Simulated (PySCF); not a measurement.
Stepwise substitution at one centre (In NH2-N(CH3)2). Gas-phase values, no solvent. One relaxed conformer stands for each flexible species; it need not be the lowest. Strings in code marks are SMILES.

The four lowest singlet excitations (Tamm–Dancoff). Calculation: M06-2X/def2-TZVP // PBE0-D3(BJ)/def2-SVP (PySCF 2.14.0). Excitations are Tamm–Dancoff values on a coarser integration grid. The basis has no diffuse functions, so Rydberg states are missing or too high.

```csv
state,energy (eV),wavelength (nm),oscillator strength
S1,4.16,298,0.015
S2,5.13,242,0.047
S3,5.20,239,0.083
S4,5.76,215,0.079
```

**Question.** Name which member gives these states.
(A) `C[N](C)[In]([NH2])[NH2]`
(B) `[NH2][In]([NH2])[NH2]`
(C) `C[N](C)[In]([NH2])[N](C)C`

**Answer.** A, `C[N](C)[In]([NH2])[NH2]`
